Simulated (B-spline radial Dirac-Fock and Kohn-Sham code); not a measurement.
# Form factor and incoherent scattering function of Cs²⁴⁺

System: the Cs²⁴⁺ ion, configuration 1s2 2s2 2p6 3s2 3p6 3d10 4s2 4p1.

The run's input, task.json:

```json
{"items": [{
  "Z": 55,
  "q": 24,
  "cfg": [[1, 0, 2], [2, 0, 2], [2, 1, 6], [3, 0, 2], [3, 1, 6], [3, 2, 10], [4, 0, 2], [4, 1, 1]],
  "A": 133,
  "rrms": 4.8041,
  "do": ["scatter"],
  "s": [0.0, 0.04, 0.05, 0.07, 0.08, 0.1, 0.13, 0.16, 0.2, 0.25, 0.31, 0.38, 0.48, 0.6, 0.75, 0.93, 1.16, 1.45, 1.81, 2.26, 2.83, 3.53, 4.41],
  "pz": [0, 0.1, 0.2, 0.3, 0.4, 0.5, 0.6, 0.8, 1.0, 1.2, 1.4, 1.6, 1.8, 2.0, 2.5, 3.0, 4.0, 5.0, 7.0, 10.0, 15.0, 20.0, 30.0, 40.0, 60.0, 100.0],
  "hv_scatter": [1000, 2000, 10000, 17479.3, 20000, 30000, 500000, 1000000]
}]}
```

Launch: `python xray_run.py task.json out`

Calculated with a radial finite-basis atomic code, using Dirac-Fock orbitals of the configuration average with a finite nucleus. f₀ is the Fourier transform of the spherical electron density, S the Waller-Hartree incoherent function, and s = sin θ/λ. The electron scattering factor follows from the Mott-Bethe formula f_e = 0.023934 Å⁻¹·(Z − f₀)/s².

| s (Å⁻¹) | f₀ | S | f_e (Å) |
| --- | --- | --- | --- |
| 0 | 31.000 | 0.000 | – |
| 0.04 | 30.964 | 0.041 | 359.546 |
| 0.05 | 30.944 | 0.064 | 230.302 |
| 0.07 | 30.891 | 0.124 | 117.762 |
| 0.08 | 30.857 | 0.162 | 90.286 |
| 0.1 | 30.778 | 0.251 | 57.974 |
| 0.13 | 30.626 | 0.420 | 34.518 |
| 0.16 | 30.438 | 0.627 | 22.964 |
| 0.2 | 30.131 | 0.958 | 14.881 |
| 0.25 | 29.664 | 1.444 | 9.702 |
| 0.31 | 28.996 | 2.111 | 6.476 |
| 0.38 | 28.090 | 2.962 | 4.460 |
| 0.48 | 26.621 | 4.229 | 2.948 |
| 0.6 | 24.703 | 5.726 | 2.014 |
| 0.75 | 22.253 | 7.488 | 1.393 |
| 0.93 | 19.455 | 9.461 | 0.984 |
| 1.16 | 16.281 | 11.810 | 0.689 |
| 1.45 | 12.956 | 14.439 | 0.479 |
| 1.81 | 9.810 | 17.163 | 0.330 |
| 2.26 | 7.279 | 19.891 | 0.224 |
| 2.83 | 5.654 | 22.470 | 0.147 |
| 3.53 | 4.641 | 24.677 | 0.097 |
| 4.41 | 3.635 | 26.542 | 0.063 |

f₀ starts at the number of electrons, 31, and has fallen to half at s ≈ 1.23 Å⁻¹. The sum of ⟨r²⟩ over the electrons is 3.040 bohr². For an ion f_e diverges as s goes to zero, because of the net charge.
